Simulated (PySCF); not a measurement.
**A ladder of Hamiltonians for Bk⁹⁵⁺ (berkelium, charge +95)**

Occupied: 1s1/2. Hartree-Fock calculated with PySCF 2.14 in an uncontracted even-tempered set (18 s from 34 bohr⁻², ratio 2.3; 16 p from 41 bohr⁻², ratio 2.3), Gaussian nucleus throughout. NR is non-relativistic, sf-X2C the spin-free one-electron X2C Hamiltonian, X2C adds the bare one-electron spin-orbit term, X2C-SNSO screens it by Boettger's factors, DC is four-component Dirac-Coulomb, and the Gaunt and Breit terms are added at first order (total energies over the DC spinors, levels after relaxing the spinors in that mean field). QED terms are absent. Levels marked empty are virtual spinors of this ion.

```tsv
level (eV)	NR	sf-X2C	X2C	X2C-SNSO
1s1/2	-126352.0	-147403.9	-147403.9	-147403.9
2s1/2 (empty)	-30958.2	-37528.3	-37528.3	-37528.3
2p1/2 (empty)	-30777.0	-33106.4	-37309.0	-37249.0
2p3/2 (empty)	-30777.0	-33106.4	-31720.5	-31733.3
3s1/2 (empty)	-13713.3	-15963.7	-15963.7	-15963.7
```

Where do the four-component calculations put these levels?

1s1/2: DC -147626.4, DC+Gaunt -147233.0, DC+Breit -147233.0; 2s1/2 (empty): DC -37558.9, DC+Gaunt -37511.1, DC+Breit -37517.2; 2p1/2 (empty): DC -37246.3, DC+Gaunt -37147.8, DC+Breit -37159.6; 2p3/2 (empty): DC -31747.7, DC+Gaunt -31706.6, DC+Breit -31718.6; 3s1/2 (empty): DC -15972.4, DC+Gaunt -15959.3, DC+Breit -15961.1 (eV).

| Hamiltonian | E (hartree) | E − E(DC) (hartree) | CPU seconds |
| --- | --- | --- | --- |
| NR | -9347.0939 | 1580.1613 | 0.54 |
| sf-X2C | -10919.0227 | 8.2325 | 0.27 |
| X2C | -10919.0227 | 8.2325 | 0.26 |
| X2C-SNSO | -10919.0227 | 8.2325 | 0.32 |
| DC | -10927.2552 | 0.0000 | 6.4 |
| DC+Gaunt | -10912.7113 | 14.5439 | 13 |
| DC+Breit | -10912.7113 | 14.5439 | 110 |

Weight of the small component: 1s1/2 0.145, 2s1/2 0.0368, 2p1/2 0.0367, 2p3/2 0.0312, 3s1/2 0.0156.

Koopmans' value for the highest occupied level at DC+Breit: 147233.0 eV, against an ionisation energy of 146917 ± 5 eV (theoretical estimate listed by NIST; NIST Atomic Spectra Database, ionization energies); the former lacks relaxation, correlation, QED and recoil.

The whole ladder took 130 s of wall time on 1 thread of Intel(R) Xeon(R) Platinum 8488C (shared host), launched as `OMP_NUM_THREADS=1 python relrun2.py TASK.json OUT` (a driver that calls PySCF for each Hamiltonian).
